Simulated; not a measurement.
The berkelium ion Bk48+, 49 electrons, occupied as [Kr] 4d10 4f3. Calculated with a radial shooting solver on a logarithmic mesh with Libxc functionals: Dirac Kohn-Sham, PBE, spin-unpolarised, spherical densities, finite nucleus; open shells fill j = l - 1/2 first; Fermi nuclear charge, rms radius 5.82 fm.

Radial electron density D(r) = 4 pi r^2 rho(r):

```
   r/bohr * D(r) (the largest magnitude, 190, reaches the edge; | marks zero)
 0.000973 |        *
 0.001106 |         *
 0.001257 |           *
 0.001429 |             *
 0.001624 |               *
 0.001845 |                 *
 0.002081 |                   *
 0.002365 |                      *
 0.002688 |                         *
 0.003055 |                            *
 0.003472 |                               *
 0.003946 |                                  *
 0.004485 |                                     *
 0.005056 |                                       *
 0.005747 |                                         *
 0.006531 |                                           *
 0.007423 |                                            *
 0.008437 |                                            *
 0.009589 |                                           *
   0.0109 |                                          *
  0.01229 |                                        *
  0.01397 |                                       *
  0.01587 |                                      *
  0.01804 |                                      *
   0.0205 |                                        *
   0.0233 |                                          *
  0.02649 |                                              *
  0.02986 |                                                  *
  0.03394 |                                                     *
  0.03858 |                                                      *
  0.04384 |                                                     *
  0.04983 |                                                  *
  0.05664 |                                               *
  0.06437 |                                            *
  0.07258 |                                            *
  0.08249 |                                              *
  0.09375 |                                                  *
   0.1066 |                                                   *
   0.1211 |                                                 *
   0.1376 |                                           *
   0.1564 |                                  *
   0.1764 |                           *
   0.2005 |                         *
   0.2278 |                          *
    0.259 |                            *
   0.2943 |                           *
   0.3345 |                      *
   0.3802 |              *
   0.4286 |        *
   0.4872 |   *
   0.5537 |*
   0.6293 *
   0.7153 *
   0.8129 *
   0.9239 *
    1.042 *
```

D(r) has 4 maxima, at r = 0.00798, 0.0392, 0.107, 0.267 bohr, and minima at 0.0168, 0.0692, 0.204 bohr, inside which lie 2.11, 10.93, 29.73 electrons.

Timing: the run behind this took 0.12 s of wall time on one thread (processor not recorded).
